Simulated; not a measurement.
All values below come from frozen-core CCSD(T)/cc-pVTZ // PBE0-D3(BJ)/def2-TZVP.

Input:
```yaml
crystal:
  periodic: [false, false, false]
  atoms:
    - { symbol: O, position_ang: [-0.49507, 0.391502, 1.435028] }
    - { symbol: S, position_ang: [-0.052584, 0.041668, 0.152652] }
    - { symbol: O, position_ang: [0.284088, 1.194899, -0.782352] }
    - { symbol: O, position_ang: [1.21493, -0.798603, 0.082985] }
    - { symbol: O, position_ang: [-1.017984, -0.776456, -0.693646] }
    - { symbol: H, position_ang: [-0.333229, 1.949621, -0.724904] }
    - { symbol: H, position_ang: [1.902467, -0.539376, 0.726474] }
    - { symbol: H, position_ang: [-1.502618, -1.463254, -0.196237] }
basis:
  gaussian: { orbitals: cc-pVTZ }
correlation:
  method: ccsd_t
total_charge: 1
```

Output:

```
Functional definition: HF
1181 factors; integrals over basis functions are off by at most 6.1e-4 eV
mean field evaluation 1: about -19000.5938 eV, gradient 6.9e1 eV
mean field evaluation 2: about -19000.9760 eV, gradient 7.0e1 eV
mean field evaluation 4: about -19008.1915 eV, gradient 4.5e0 eV
mean field evaluation 8: about -19008.2527 eV, gradient 5.2e-1 eV
mean field evaluation 16: about -19000.5938 eV, gradient 6.9e1 eV
mean field -19008.25334285 eV, -698.5404260928 hartree, gradient 1.3e-6 eV, S^2 0.000000; 0 other end points of the search recorded, 0 dependent functions left out
9 core orbitals not correlated
reference -19008.25334285 eV, -698.5404260928 hartree; 16, 16 occupied and 171, 171 virtual orbitals, 1181 factors
second order -30.72485688 eV of doubles, -0.00000000 eV of singles
cycle   1  -29.92963812 eV  change    8.0e-1 eV  update   1.2e-1
cycle   2  -30.64984233 eV  change   -7.2e-1 eV  update   3.6e-2
cycle   3  -30.81451644 eV  change   -1.6e-1 eV  update   1.8e-2
cycle   4  -30.78908763 eV  change    2.5e-2 eV  update   4.3e-3
cycle   5  -30.78534118 eV  change    3.7e-3 eV  update   1.8e-3
cycle   6  -30.78676032 eV  change   -1.4e-3 eV  update   5.5e-4
cycle   7  -30.78636783 eV  change    3.9e-4 eV  update   1.7e-4
cycle   8  -30.78629040 eV  change    7.7e-5 eV  update   4.6e-5
cycle   9  -30.78631850 eV  change   -2.8e-5 eV  update   1.7e-5
perturbative correction -1.24667638 eV, -0.0458145121 hartree
Total energy: -19040.28633773 eV, -699.7176169420 hartree
```

Cost: roughly 3 core-minutes.
